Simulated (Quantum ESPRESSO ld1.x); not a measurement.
The numbers below are computed, except where a source is named.
Species: Ra IV. Configuration: [Hg] 6p5 (the NIST ground configuration).

Level of theory: scalar-relativistic Kohn-Sham, LDA (Slater exchange, Perdew-Zunger correlation), spin-polarised, spherical densities, point nucleus; open shells are filled with parallel spins first (ld1.x of Quantum ESPRESSO 7.5).

Energy parts (hartree):
part                      energy
total                 -24959.709
kinetic                28871.864
electron-nucleus      -62732.232
Hartree                 9323.511
exchange-correlation    -422.852

Orbitals (lengths in bohr, moments of r in powers of bohr):
| orbital | occ. | eigenvalue (hartree) | <r> |
|---|---|---|---|
| 1s up | 1 | -3828.92 | 0.01456 |
| 1s down | 1 | -3828.92 | 0.01456 |
| 2s up | 1 | -704.460 | 0.06119 |
| 2s down | 1 | -704.459 | 0.06119 |
| 2p up | 3 | -593.663 | 0.05641 |
| 2p down | 3 | -593.662 | 0.05641 |
| 3s up | 1 | -175.417 | 0.1579 |
| 3s down | 1 | -175.417 | 0.1579 |
| 3p up | 3 | -144.311 | 0.1612 |
| 3p down | 3 | -144.310 | 0.1612 |
| 3d up | 5 | -115.493 | 0.1463 |
| 3d down | 5 | -115.492 | 0.1463 |
| 4s up | 1 | -43.6928 | 0.3440 |
| 4s down | 1 | -43.6916 | 0.3440 |
| 4p up | 3 | -33.5174 | 0.3690 |
| 4p down | 3 | -33.5161 | 0.3690 |
| 4d up | 5 | -22.6701 | 0.3844 |
| 4d down | 5 | -22.6686 | 0.3844 |
| 4f up | 7 | -10.9373 | 0.3877 |
| 4f down | 7 | -10.9358 | 0.3877 |
| 5s up | 1 | -9.82154 | 0.7307 |
| 5s down | 1 | -9.81823 | 0.7307 |
| 5p up | 3 | -6.77137 | 0.8250 |
| 5p down | 3 | -6.76768 | 0.8248 |
| 5d up | 5 | -3.44740 | 0.9943 |
| 5d down | 5 | -3.44121 | 0.9929 |
| 6s up | 1 | -2.16792 | 1.643 |
| 6s down | 1 | -2.14743 | 1.641 |
| 6p up | 3 | -1.45422 | 1.991 |
| 6p down | 2 | -1.43220 | 1.995 |

The highest occupied level is 6p down at -38.972 eV. Spin moment in Bohr magnetons: 1. Summed over all electrons, <r^2> = 51.13 bohr^2, which gives a Langevin (diamagnetic) susceptibility term of -40.5 x 10^-6 cm^3/mol. For comparison, the ionisation energy in NIST's Atomic Spectra Database is 41 eV (theoretical). In exact Kohn-Sham theory the highest level is minus the ionisation energy, but local and semilocal functionals leave it too shallow, through self-interaction and a potential that decays too fast; potentials with the right tail come closer.

Beside tabulated values, note that scalar-relativistic runs lack spin-orbit coupling.

Cost: the calculation behind this needed 0.99 s of wall time on one thread (processor not recorded).
